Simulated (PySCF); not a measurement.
Al(H)(Me)2(OH2) (C₂H₉AlO), SMILES O.[CH3][AlH][CH3] (of its parts, which are bonded in the computed structure), neutral, multiplicity 1.

Coordinates come from a ωB97X-D3(BJ)/def2-SVP optimisation. The structure was generated by enumeration; whether it is a known compound was not checked.

Calculation: PySCF with ωB97X/def2-TZVP.

```json
{
 "total_energy": "-399.33386 hartree",
 "highest_occupied_level": "-9.47 eV",
 "lowest_empty_level": "1.70 eV",
 "orbital_gap": "11.18 eV",
 "dipole_moment": "4.24 D",
 "quadrupole, principal values (traceless, Buckingham form, about the centre of nuclear charge)": "-9.05, -5.49, 14.53 D·Å",
 "mean_static_polarisability": "59.5 bohr³ (8.82 Å³)",
 "polarisability_principal_values": "54.2, 59.6, 64.8 bohr³"
}
```
